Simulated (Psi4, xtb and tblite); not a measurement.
Internal rotation in SMILES C(=Cc1cccs1)c1cccnc1 (C₁₁H₉NS). Scanned: dihedral C2–C1–C8–C9; all other coordinates were relaxed at GFN2-xTB. Points at φ and −φ are mirror images. Heavy atoms are numbered in the order of the SMILES C(=Cc1cccs1)c1cccnc1, hydrogens after them in the order of the atoms that carry them; the mirror image has the same energies with the sign of each dihedral reversed.

GFN2-xTB (xtb and tblite); PBE-D3(BJ)/def2-SVP // GFN2-xTB (Psi4).

Energies relative to the lowest point of each profile, in kJ/mol:

```tsv
φ / °	GFN2-xTB
-120	11.0
-90	18.4
-75	16.3
-30	2.2
-15	0.6
15	0.6
30	2.2
45	5.8
60	11.2
75	16.3
135	5.6
150	2.0
```

Predict the corresponding PBE-D3(BJ)/def2-SVP column.

-120: 17.2; -90: 27.6; -75: 24.8; -30: 4.5; -15: 1.1; 15: 1.1; 30: 4.5; 45: 10.3; 60: 18.0; 75: 24.8; 135: 10.1; 150: 5.0 (kJ/mol).
